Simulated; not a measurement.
Species: Ho2+. Configuration: [Xe] 4f11. Method: Dirac Kohn-Sham, exchange-only LDA, spin-unpolarised, spherical densities, finite nucleus; open shells are shared between the two j in proportion to 2j + 1; Fermi nuclear charge, rms radius 5.2022 fm; computed with a radial shooting solver on a logarithmic mesh with Libxc functionals.

Unscreened Slater integrals over Kohn-Sham orbitals (cm^-1). Large and small components are both included.

| integral | value |
|---|---|
| F0(4f7/2,4f7/2) | 243880 |
| F2(4f7/2,4f7/2) | 111950 |
| F4(4f7/2,4f7/2) | 69510 |
| F6(4f7/2,4f7/2) | 49810 |
| F0(4f7/2,4f5/2) | 246320 |
| F2(4f7/2,4f5/2) | 113250 |
| F4(4f7/2,4f5/2) | 70351 |
| G2(4f7/2,4f5/2) | 112960 |
| G4(4f7/2,4f5/2) | 70184 |
| G6(4f7/2,4f5/2) | 50304 |
| F0(4f7/2,5p3/2) | 152920 |
| F2(4f7/2,5p3/2) | 51785 |
| G2(4f7/2,5p3/2) | 28426 |
| G4(4f7/2,5p3/2) | 21425 |
| F0(4f7/2,5p1/2) | 162040 |
| G4(4f7/2,5p1/2) | 24907 |
| F0(4f5/2,4f5/2) | 248820 |
| F2(4f5/2,4f5/2) | 114600 |
| F4(4f5/2,4f5/2) | 71226 |
| F0(4f5/2,5p3/2) | 153600 |
| F2(4f5/2,5p3/2) | 51350 |
| G2(4f5/2,5p3/2) | 27624 |
| G4(4f5/2,5p3/2) | 20921 |
| F0(4f5/2,5p1/2) | 162820 |
| G2(4f5/2,5p1/2) | 32552 |
| F0(5p3/2,5p3/2) | 127750 |
| F2(5p3/2,5p3/2) | 68380 |
| F0(5p3/2,5p1/2) | 132200 |
| G2(5p3/2,5p1/2) | 69850 |
| F0(5p1/2,5p1/2) | 137290 |

Run time: the calculation behind this took 0.19 s of wall time on one thread (processor not recorded).
